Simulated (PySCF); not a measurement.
AlH3OSe, SMILES [OH][AlH][SeH]. Heavy atoms are numbered as in [AlH:1]([OH:3])[SeH:5]. Hydrogens are named by the atom that carries them.

The structure is a stationary point at PBE-D3(BJ)/def2-TZVP. One conformer was computed; it need not be the lowest.

Level of theory: HF/def2-TZVPD run with PySCF.

Mulliken values depend strongly on the basis, most of all with diffuse functions as here. ESP charges are fitted to the potential on shells at 1.4 to 2.0 van der Waals radii. Atomic charges (e), one atom of each kind:

```json
[
 {"atom": "Al1 (AlH)", "Mulliken": "0.71", "IAO": "1.04", "meta-Löwdin": "[?]", "ESP fit": "0.88"},
 {"atom": "H on Al1", "Mulliken": "-0.18", "IAO": "-0.25", "meta-Löwdin": "-0.18", "ESP fit": "-0.25"},
 {"atom": "O3 (OH)", "Mulliken": "-0.60", "IAO": "-0.90", "meta-Löwdin": "[?]", "ESP fit": "-0.82"},
 {"atom": "H on O3", "Mulliken": "0.32", "IAO": "0.37", "meta-Löwdin": "[?]", "ESP fit": "0.42"},
 {"atom": "Se5 (SeH)", "Mulliken": "-0.43", "IAO": "-0.30", "meta-Löwdin": "-0.28", "ESP fit": "-0.39"},
 {"atom": "H on Se5", "Mulliken": "0.19", "IAO": "0.04", "meta-Löwdin": "0.06", "ESP fit": "0.16"}
]
```

Q: Complete the blanks. (Estimate from the structure and the level; the computed values follow.)

A: 
- Al1 (AlH), meta-Löwdin: 0.91
- O3 (OH), meta-Löwdin: -0.85
- H on O3, meta-Löwdin: 0.35
